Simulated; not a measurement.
Reactions of Cl4H4N2Si2 (`N[Si](Cl)(Cl)[Si](N)(Cl)Cl`).

Program: an electronic-structure code. Geometries: PBE0-D4/def2-TZVP. ΔE: electronic, gas phase. CCSD(T)/CBS adds triple-zeta CCSD(T) − MP2 to the extrapolated MP2 energy (def2 sets, frozen cores). This one scheme is used for every species, atoms too. Open shells (•) are unrestricted, without spin–orbit coupling. Spin–orbit coupling would lower the free atoms: a little for Cl, Si. One conformer a species, not always the lowest.

**Question.** Order these by ΔE at CCSD(T)/CBS, lowest first. (Best estimate.)
A. `N[Si](Cl)(Cl)[Si](N)(Cl)Cl` → 2 `N[Si](Cl)Cl`•
B. `N[Si](Cl)(Cl)[Si](N)(Cl)Cl` + NH₃ → `N[Si](N)(Cl)Cl` + `N[SiH](Cl)Cl`
C. `N[Si](Cl)(Cl)[Si](N)(Cl)Cl` + `N[SiH2]F` → `N[SiH](F)[Si](N)(Cl)Cl` + `N[SiH](Cl)Cl`
D. `N[Si](Cl)(Cl)[Si](N)(Cl)Cl` + H₂O → `N[Si](O)(Cl)Cl` + `N[SiH](Cl)Cl`
E. `N[Si](Cl)(Cl)[Si](N)(Cl)Cl` + H₂ → `N[SiH](Cl)Cl` + `N[SiH](Cl)Cl`
F. `N[Si](Cl)(Cl)[Si](N)(Cl)Cl` + H–F → `N[Si](F)(Cl)Cl` + `N[SiH](Cl)Cl`
G. `N[Si](Cl)(Cl)[Si](N)(Cl)Cl` + CH₄ → `C[Si](N)(Cl)Cl` + `N[SiH](Cl)Cl`
H. `N[Si](Cl)(Cl)[Si](N)(Cl)Cl` → 4 Cl• + 4 H• + 2 N• + 2 Si•

**Answer.** F (-35.9 kcal/mol), D (-27.1 kcal/mol), B (-19.1 kcal/mol), E (-5.6 kcal/mol), G (-2.8 kcal/mol), C (+0.7 kcal/mol), A (+80.7 kcal/mol), H (+998.3 kcal/mol).

Largest T1 diagnostic: 0.013, for `N[Si](Cl)Cl`•.

Wall-clock times of runs on species here (2 to 12 atoms): PBE0-D4/def2-TZVP relaxation (14 runs), 0.15 s to 2.4 min each on 2 to 4 threads, plus one NVIDIA H100 GPU for 3 of the runs; PBE0-D4/def2-TZVP vibrational analysis (11 runs), 0.15 s to 4.5 min each on 2 to 4 threads. They ran on various AMD EPYC, Arm Neoverse and Intel Xeon processors (where recorded). Some hosts and some GPUs were shared, and the program was a development build.
